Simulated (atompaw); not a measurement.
**Plane-wave convergence, PAW (atompaw) potential for nobelium**

```
Element                 : nobelium (No)
Generator               : atompaw 4.2.0.5
Type                    : PAW
Functional              : LDA (PW92)
Relativity              : scalar-relativistic
Frozen core             : [Xe] 4f14 5d10 5f13
Valence charge          : 11
Reference configuration : 6s2 6p6 6d1 7s1.5 7p0 (charge +0.5)
Partial waves           : 6s (bound): rc 1.90 bohr; 7s (bound): rc 2.40 bohr; 6p (bound): rc 2.35 bohr; 7p (bound, empty): rc 3.00 bohr; 6d (bound): rc 3.00 bohr; 6d channel at 4.75 Ry: rc 3.00 bohr
Local potential         : bessel scheme, radius 2.75 bohr
Core correction         : smooth core density matched at 2.65 bohr
Augmentation charge     : sinc compensation charge, radius 2.35 bohr; PAW radius 3.00 bohr; waves and projectors: custom polynom gramschmidtortho
```

The pseudo-atom Hamiltonian at the reference potential is diagonalised in spherical Bessel functions j_l(qr) that vanish at 20 bohr, with q² up to the cutoff. All-electron valence levels (Ry): 6s -5.3083, 7s -0.5935, 6p -2.4039, 7p -0.2468, 6d -0.3304.

**Question.** How do the lowest levels (Ry) of each channel move with the cutoff, and are there ghosts?

**Answer.**

| cutoff (Ry) | s #1 | s #2 | p #1 | p #2 | d #1 | f #1 | f #2 | Σ f·Δε (mRy) |
| --- | --- | --- | --- | --- | --- | --- | --- | --- |
| 8 | -5.1919 | -0.5917 | -2.3065 | -0.2466 | -0.3272 | 0.0222 | 0.1200 | 823.0 |
| 10 | -5.2749 | -0.5930 | -2.3831 | -0.2467 | -0.3299 | 0.0222 | 0.1200 | 193.1 |
| 15 | -5.3068 | -0.5932 | -2.4026 | -0.2468 | -0.3302 | 0.0222 | 0.1200 | 11.5 |
| 18 | -5.3072 | -0.5934 | -2.4028 | -0.2468 | -0.3304 | 0.0222 | 0.1200 | 8.9 |
| 21 | -5.3075 | -0.5935 | -2.4034 | -0.2468 | -0.3304 | 0.0222 | 0.1200 | 4.9 |
| 25 | -5.3079 | -0.5935 | -2.4038 | -0.2468 | -0.3304 | 0.0222 | 0.1200 | 1.5 |
| 35 | -5.3082 | -0.5935 | -2.4039 | -0.2468 | -0.3304 | 0.0222 | 0.1200 | 0.3 |
| 40 | -5.3083 | -0.5935 | -2.4039 | -0.2468 | -0.3304 | 0.0222 | 0.1200 | 0.2 |
| 400 | -5.3083 | -0.5935 | -2.4039 | -0.2468 | -0.3304 | 0.0222 | 0.1200 | 0.0 |

Result: no extra level below or beside the all-electron valence levels (s, p, d, f tested); 10 mRy is reached at 18 Ry and 1 mRy at 30 Ry.

The atompaw run behind this needed 11 s on one thread (processor not recorded).
